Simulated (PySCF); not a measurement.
TDDFT excited states: C5H9InO2

InMe2(malonaldehydate), C₅H₉InO₂.
SMILES: `[CH3][In]1([CH3])[O]C=CC=[O]->1`

The calculation used PySCF 2.14.0, density-fitted response routines, TDDFT PBE0/def2-SVPD, vertical, gas phase, core orbitals frozen in the response, def2 core potentials past Kr. One conformer (not necessarily the lowest) at the PBE0-D3(BJ)/def2-SVP geometry, without solvent, vibrations or thermal averaging. Spin–orbit coupling is left out.

```csv
state,E (eV),λ (nm),ν̃ (cm⁻¹),f,symmetry,"main configurations (H = HOMO, L = LUMO)"
S1,4.27,290.5,34430,0.0009,–,H-2→L (99%)
S2,4.48,276.7,36140,0.073,B,H→L (91%)
S3,5.21,237.9,42040,0.0004,–,H-3→L (92%)
S4,5.26,235.6,42440,0.096,B,H-1→L (91%)
S5,5.82,213.0,46950,0.037,B,H→L+1 (95%)
S6,6.25,198.3,50440,0.0001,–,H→L+2 (94%)
S7,6.48,191.2,52290,0.146,B,"H→L+3 (75%), H-1→L+1 (18%)"
S8,6.64,186.8,53540,0.069,B,"H-1→L+1 (75%), H→L+3 (18%)"
S9,6.70,185.0,54040,0.012,B,H-2→L+1 (96%)
S10,6.83,181.5,55100,0.0000,–,H-4→L (90%)
```

Triplets, Tamm–Dancoff:

```tsv
state	E (eV)	λ (nm)	main configurations (H = HOMO, L = LUMO)
T1	2.95	420.0	H→L (90%), H-1→L (9%)
T2	3.89	318.9	H-2→L (98%)
T3	4.91	252.3	H-3→L (45%), H-1→L (43%)
T4	4.92	252.1	H-1→L (47%), H-3→L (42%)
```

The lowest singlet comes at 290 nm (412 kJ/mol) in the ultraviolet; it is very weak; its leading configuration is HOMO-2→LUMO (99%). The strongest level in the table is S7 at 6.48 eV (191 nm, f = 0.146). Löwdin shares by element: HOMO carbon 36% or more, oxygen 29% (atoms not listed hold the other 34%); LUMO carbon 50% or more, oxygen 33% (atoms not listed hold the other 17%). Orbital energies (eV): HOMO-3 -8.43, HOMO-2 -7.78, HOMO-1 -7.68, HOMO -6.84, LUMO -1.64, LUMO+1 -0.16, LUMO+2 0.55. The listed states span 2.56 eV, and the widest gap between neighbours is 0.73 eV (S2 to S3). Symmetry labels in C2 follow from the direction of the transition dipole and are given only for states with f of 0.002 or more. Only the lowest 10 singlets were computed, as vertical energies without vibronic structure.

The TDDFT PBE0/def2-SVPD run behind this (17 atoms in its input) took 76 s on one thread of Arm Neoverse V2, with a peak memory of 1.2 GiB. The host was shared, so the time is rough.
